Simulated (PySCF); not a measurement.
Predicted microwave data (PBE0-D3(BJ)/def2-SVP geometry optimisation, gas phase in PySCF 2.14.0) for one isomer of C4H17N3Si3:

- Rotational constants: A = 1529, B = 603.2, C = 505.4 MHz
- Dipole components: |μa| = 0.70 D, |μb| = 0.06 D, |μc| = 0.29 D
- Inertial defect: -168.51 u·Å²
- κ: -0.81

Question: Which candidate fits, each taken in the one conformer that was computed?
A. `[CH3:1][C:2]([CH3:3])([CH3:4])[N:5]1[SiH2:6][NH:7][SiH2:8][NH:9][SiH2:10]1` with C2–N5–Si6–N7 -130°, N5–Si6–N7–Si8 -58°, Si6–N7–Si8–N9 18°, N7–Si8–N9–Si10 42°
B. `[CH3:1][CH2:2][CH2:3][Si@@H:4]1[NH:5][SiH2:6][NH:7][Si@H:8]([CH3:9])[NH:10]1` with C1–C2–C3–Si4 178°, C2–C3–Si4–N5 174°
C. `[CH3:1][CH2:2][CH2:3][Si@@H:4]1[NH:5][SiH2:6][NH:7][Si@@H:8]([CH3:9])[NH:10]1` with C1–C2–C3–Si4 -65°, C2–C3–Si4–N5 -162°, C3–Si4–N5–Si6 -168°, Si4–N5–Si6–N7 9°, N5–Si6–N7–Si8 40°, Si6–N7–Si8–C9 -163°
D. `[NH2:1][SiH2:2][N:3]([SiH3:4])[SiH2:5][N:6]1[CH2:7][CH2:8][CH2:9][CH2:10]1` with H–N1–Si2–N3 -136° and 75°, N1–Si2–N3–Si4 -102°, Si2–N3–Si5–N6 -112°, N3–Si5–N6–C7 -137°, Si5–N6–C7–C8 -122°, N6–C7–C8–C9 -22°, C7–C8–C9–C10 -1°, C8–C9–C10–N6 24°

Answer: A. It is CC(C)(C)N1[SiH2]N[SiH2]N[SiH2]1, an asymmetric top, point group C1. The candidates at the same level (rigid rotor, commonest isotopes):

| SMILES | A (MHz) | B (MHz) | C (MHz) | μa (D) | μb (D) | μc (D) | Δ (u·Å²) | point group | rotor |
| --- | --- | --- | --- | --- | --- | --- | --- | --- | --- |
| CCC[Si@@H]1N[SiH2]N[Si@H](C)N1 | 1150 | 504.3 | 390.3 | 0.54 | 0.53 | 0.66 | -146.60 | C1 | asymmetric top |
| CC(C)(C)N1[SiH2]N[SiH2]N[SiH2]1 | 1529 | 603.2 | 505.4 | 0.70 | 0.06 | 0.29 | -168.51 | C1 | asymmetric top |
| CCC[Si@@H]1N[SiH2]N[Si@@H](C)N1 | 1138 | 583.3 | 411.0 | 0.81 | 0.38 | 0.56 | -80.66 | C1 | asymmetric top |
| N[SiH2]N([SiH3])[SiH2]N1CCCC1 | 1292 | 521.8 | 442.6 | 0.90 | 1.81 | 0.89 | -217.72 | C1 | asymmetric top |

`CCC[Si@@H]1N[SiH2]N[Si@H](C)N1` has A 25 % too low; `N[SiH2]N([SiH3])[SiH2]N1CCCC1` has A 15 % too low; `CCC[Si@@H]1N[SiH2]N[Si@@H](C)N1` has A 26 % too low. No structure here is proved a minimum.

Cost: 4 timed runs behind this (PBE0-D3(BJ)/def2-SVP geometry optimisation; inputs of 27 atoms) needed 21 to 33 min of wall time each, on one thread of AMD EPYC or Intel Xeon at 2.5 GHz. The hosts were shared, so the times are rough.
